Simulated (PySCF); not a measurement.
Cartesian coordinates in Å; atom numbers follow the order of the lines, from 1:
```xyz
9

Nb    0.051    0.011   -1.541
N    -0.008   -0.004    0.189
C    -0.056   -0.011    1.606
H     0.311    0.945    2.017
H    -1.088   -0.163    1.964
H     0.570   -0.822    2.017
F     1.859    0.022   -2.023
F    -0.828    1.565   -2.100
F    -0.811   -1.542   -2.129
```

- PBE0-D3(BJ)/def2-SVP structure
- GIAO PBE0/pcSseg-1 (def2-TZVP on Nb) shieldings
- program: PySCF 2.14
- single conformer, equivalent nuclei averaged, no solvent, scalar relativity only through the core potential

Chemical shifts δ = σref − σ; ¹³C (184.41 ppm) and ¹H (31.27 ppm) against TMS; ¹⁵N (265.67 ppm) against NH3; ¹⁹F (177.25 ppm) against CFCl3, all at this level.

```csv
atoms,nucleus,count,δ (ppm)
C3,¹³C,1,54.3
H4/H5/H6,¹H,3,3.51
N2,¹⁵N,1,?
F7/F8/F9,¹⁹F,3,?
```

Estimate the values marked ?.

Results:


- N2: 412.3 ppm, nitrogen bonded to C, Nb
- F7/F8/F9: 126.1 ppm, fluorine bonded to Nb

Nb is described by an effective core potential, so it has no shielding of its own here; spin–orbit effects on the atoms bonded to it, which can be large, are absent, and the values of these neighbours are rough. Shifts are as computed, not scaled to solution data. Of 1211 compounds with measured shifts, 218 miss one by over three times the rms of a fit or turn the order of signals round; such compounds aren't used in these exercises. Unscaled 19F shifts against computed CFCl3 carry errors that often reach 10 to 50 ppm. Experimental scales use liquid or dissolved standards, which lie at an offset from isolated NH3 (liquid NH3: subtract about 20 ppm). Unscaled 15N shifts of sp2 nitrogen come out 20 to 40 ppm too high even then.

The PBE0/pcSseg-1 Nb:def2-TZVP NMR shielding run behind this (9 atoms in its input) took 12 s (wall time) on one thread (processor not recorded).
